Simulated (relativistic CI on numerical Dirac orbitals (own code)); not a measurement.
Radial parameters of Hs⁹⁺

Calculated at this level of theory: Dirac-Coulomb-Breit CI, KLI orbitals optimised for each configuration, a model potential for QED, unscaled Slater integrals (own radial code, finite nucleus).

Slater integrals F^k, G^k are unscaled and averaged over j, outside the closed core [Xe] 4f14 5d10; ζ comes from projecting the Hamiltonian with its Breit term on Σ l·s of the shell.

- 5f13 6s2 6p6: ζ(5f) = 10185 cm⁻¹; <r>(5f) = 0.7781, <r^2>(5f) = 0.7022 (bohr units).
- 5f14 6s2 6p5: ζ(6p) = 191630 cm⁻¹; <r>(6p) = 1.197, <r^2>(6p) = 1.6 (bohr units).
- 5f13 6s2 6p5 6d: ζ(5f) = 10135, F^2(5f,6p) = 81808, G^2(5f,6p) = 42843, G^4(5f,6p) = 33873, ζ(6p) = 196800, F^2(5f,6d) = 54909, F^4(5f,6d) = 29135, G^1(5f,6d) = 20089, G^3(5f,6d) = 18511, G^5(5f,6d) = 15115, F^2(6p,6d) = 74557, G^1(6p,6d) = 83009, G^3(6p,6d) = 53560, ζ(6d) = 11813 cm⁻¹; <r>(5f) = 0.7756, <r^2>(5f) = 0.6972, <r>(6p) = 1.186, <r^2>(6p) = 1.571, <r>(6d) = 1.494, <r^2>(6d) = 2.487 (bohr units).

Averages of the first 10 configurations, taken without configuration mixing, which lowers the lowest level and can move excited configurations by several eV; other configurations of the list can lie among them:

| Configuration | Parity | States | Average energy above the lowest level (eV) |
| --- | --- | --- | --- |
| 5f13 6s2 6p6 | odd | 14 | 9.4 |
| 5f14 6s2 6p5 | odd | 6 | 12.0 |
| 5f13 6s2 6p5 6d | even | 840 | 67.8 |
| 5f12 6s2 6p6 6d | even | 910 | 68.0 |
| 5f14 6s 6p6 | even | 2 | 74.3 |
| 5f13 6s2 6p5 6f | odd | 1176 | 112.9 |
| 5f13 6s 6p6 6d | odd | 280 | 131.1 |
| 5f12 6s2 6p6 7s | even | 182 | 82.5 |
| 5f13 6s2 6p5 7s | even | 168 | 81.4 |
| 5f12 6s2 6p6 5g | even | 1638 | 132.9 |

The run behind this took 1.4 s (wall time) on one thread of Arm Neoverse V2. The host was shared with other jobs.
